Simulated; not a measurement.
A nucleus of charge 99.8 with 97 electrons, configuration [Rn] 5f11.

Calculated with a radial shooting solver on a logarithmic mesh with Libxc functionals: non-relativistic Kohn-Sham, PBE, spin-polarised, spherical densities, point nucleus; open shells are filled with parallel spins first (spin-orbit coupling, left out, can overturn this in heavy ions); relativity is left out, which matters for an element this heavy.

Energy parts (eV):
| part | energy |
|---|---|
| total | -847301.61 |
| kinetic | 847145.44 |
| electron-nucleus | -2008383.65 |
| Hartree | 327471.51 |
| exchange-correlation | -13534.91 |

Orbitals (lengths in bohr, moments of r in powers of bohr; r(max) is where P^2 peaks):
\begin{tabular}{lrrrrrr}
orbital & occ. & eigenvalue (eV) & <r^2> & r(max) & <r> & <1/r> \\ \hline
1s up & 1 & -118981.9 & 0.0003063 & 0.01006 & 0.01514 & 99.24 \\
1s down & 1 & -118981.9 & 0.0003063 & 0.01006 & 0.01514 & 99.24 \\
2s up & 1 & -20996.96 & 0.004674 & 0.05430 & 0.06318 & 23.62 \\
2s down & 1 & -20996.91 & 0.004674 & 0.05430 & 0.06318 & 23.62 \\
2p up & 3 & -20372.32 & 0.003424 & 0.04198 & 0.05323 & 23.67 \\
2p down & 3 & -20372.29 & 0.003424 & 0.04198 & 0.05323 & 23.67 \\
3s up & 1 & -5448.120 & 0.02781 & 0.1460 & 0.1563 & 9.368 \\
3s down & 1 & -5447.498 & 0.02781 & 0.1460 & 0.1563 & 9.368 \\
3p up & 3 & -5136.913 & 0.02526 & 0.1365 & 0.1479 & 9.338 \\
3p down & 3 & -5136.341 & 0.02526 & 0.1365 & 0.1479 & 9.338 \\
3d up & 5 & -4555.366 & 0.01896 & 0.1060 & 0.1277 & 9.299 \\
3d down & 5 & -4554.943 & 0.01896 & 0.1060 & 0.1277 & 9.300 \\
4s up & 1 & -1446.976 & 0.1214 & 0.3150 & 0.3287 & 4.314 \\
4s down & 1 & -1446.746 & 0.1214 & 0.3150 & 0.3287 & 4.314 \\
4p up & 3 & -1299.057 & 0.1208 & 0.3110 & 0.3267 & 4.243 \\
4p down & 3 & -1298.810 & 0.1208 & 0.3110 & 0.3267 & 4.243 \\
4d up & 5 & -1022.110 & 0.1174 & 0.2973 & 0.3200 & 4.105 \\
4d down & 5 & -1021.814 & 0.1174 & 0.2973 & 0.3200 & 4.105 \\
4f up & 7 & -634.9902 & 0.1051 & 0.2481 & 0.3014 & 3.897 \\
4f down & 7 & -634.5180 & 0.1051 & 0.2482 & 0.3014 & 3.897 \\
5s up & 1 & -334.7964 & 0.4918 & 0.6339 & 0.6639 & 2.053 \\
5s down & 1 & -332.9070 & 0.4911 & 0.6334 & 0.6633 & 2.055 \\
5p up & 3 & -274.4874 & 0.5290 & 0.6489 & 0.6870 & 1.965 \\
5p down & 3 & -272.5446 & 0.5282 & 0.6484 & 0.6865 & 1.967 \\
5d up & 5 & -167.3290 & 0.6351 & 0.6850 & 0.7485 & 1.769 \\
5d down & 5 & -165.2994 & 0.6346 & 0.6843 & 0.7481 & 1.771 \\
5f up & 7 & -40.5419 & 1.183 & 0.7925 & 0.9956 & 1.318 \\
5f down & 4 & -38.6269 & 1.209 & 0.7921 & 1.004 & 1.311 \\
6s up & 1 & -63.6418 & 2.472 & 1.355 & 1.489 & 0.8645 \\
6s down & 1 & -62.5423 & 2.507 & 1.361 & 1.500 & 0.8571 \\
6p up & 3 & -46.7065 & 3.090 & 1.477 & 1.660 & 0.7690 \\
6p down & 3 & -45.8497 & 3.145 & 1.487 & 1.675 & 0.7608 \\
\end{tabular}

The highest occupied level is 5f down at -38.627 eV. Virial ratio -V/T = 2.00018. The spin density at the nucleus is 0.026 e/bohr^3 (1s 0.002, 2s -0.268, 3s -0.557, 4s -0.059, 5s -1.734, 6s 2.642). Summed over all electrons, <r^2> = 51.35 bohr^2, which gives a Langevin (diamagnetic) susceptibility term of -40.7 x 10^-6 cm^3/mol.

Time and hardware: the run behind this needed 0.25 s on one thread (processor not recorded).
